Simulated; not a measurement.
Reactions of `N=C[SiH](N)N`.

Gas-phase electronic energies from the program, PBE0-D4/def2-TZVP geometries. CBS: MP2 limit from def2 TZ/QZ plus the TZ coupled-cluster correction, frozen cores. This one scheme is used for every species. Functionals use def2-TZVPP. def2 core potentials past Kr. For Ge, Hf outer-core shells are correlated without core-valence functions, which leaves a few kJ/mol of doubt a bond. Scalar relativity is left out up to krypton. Each species was taken in one conformer, which may not be the lowest.

```json
{"reaction": "`N=C[SiH](N)N` → `N/C=N/[SiH2]N`", "PBE0-D4 (kJ/mol)": "-16", "CCSD(T)/CBS(def2) (kJ/mol)": "2"}
{"reaction": "`N=C[SiH](N)N` + H₂ → `N=C[SiH2]N` + NH₃", "PBE0-D4 (kJ/mol)": "47", "CCSD(T)/CBS(def2) (kJ/mol)": "52"}
{"reaction": "`N=C[SiH](N)N` + `C=S` → `N=CC=S` + `N[SiH2]N`", "PBE0-D4 (kJ/mol)": "-4", "CCSD(T)/CBS(def2) (kJ/mol)": "2"}
{"reaction": "`N=C[SiH](N)N` + H₂ → `N[SiH2]N` + `C=N`", "PBE0-D4 (kJ/mol)": "-18", "CCSD(T)/CBS(def2) (kJ/mol)": "-18"}
{"reaction": "`N=C[SiH](N)N` + `B[CH](O)[GeH3]` → `N[SiH](N)O` + `B[CH]([GeH3])C=N`", "PBE0-D4 (kJ/mol)": "-205", "CCSD(T)/CBS(def2) (kJ/mol)": "-219"}
{"reaction": "`N=C[SiH](N)N` → `N=C(N)[SiH2]N`", "PBE0-D4 (kJ/mol)": "51", "CCSD(T)/CBS(def2) (kJ/mol)": "71"}
{"reaction": "`N=C[SiH](N)N` + `[NH2][Hf]([F])([F])[F]` → `N=C[SiH](N)F` + `[NH2][Hf]([NH2])([F])[F]`", "PBE0-D4 (kJ/mol)": "30", "CCSD(T)/CBS(def2) (kJ/mol)": "24"}
{"reaction": "`N=C[SiH](N)N` + `[SiH3]CS` → `N[SiH](N)[SiH3]` + `N=CCS`", "PBE0-D4 (kJ/mol)": "9", "CCSD(T)/CBS(def2) (kJ/mol)": "22"}
{"reaction": "`N=C[SiH](N)N` + HCl → `N=CCl` + `N[SiH2]N`", "PBE0-D4 (kJ/mol)": "33", "CCSD(T)/CBS(def2) (kJ/mol)": "42"}
{"reaction": "`N=C[SiH](N)N` + H–F → `N[SiH](N)F` + `C=N`", "PBE0-D4 (kJ/mol)": "-159", "CCSD(T)/CBS(def2) (kJ/mol)": "-164"}
```

Largest T1 diagnostic: 0.016, for `C=S`.

Wall times of runs on species here (2 to 13 atoms): PBE0-D4/def2-TZVPP single point (23 runs), 0.05 to 6.5 s each on 2 to 4 threads, plus one NVIDIA H100 GPU for one of the runs; PBE0-D4/def2-TZVP vibrational analysis (19 runs), 0.15 s to 5.2 min each on 2 to 4 threads. They ran on various AMD EPYC, Arm Neoverse and Intel Xeon processors (where recorded). Some hosts and some GPUs were shared, and the program was a development build.
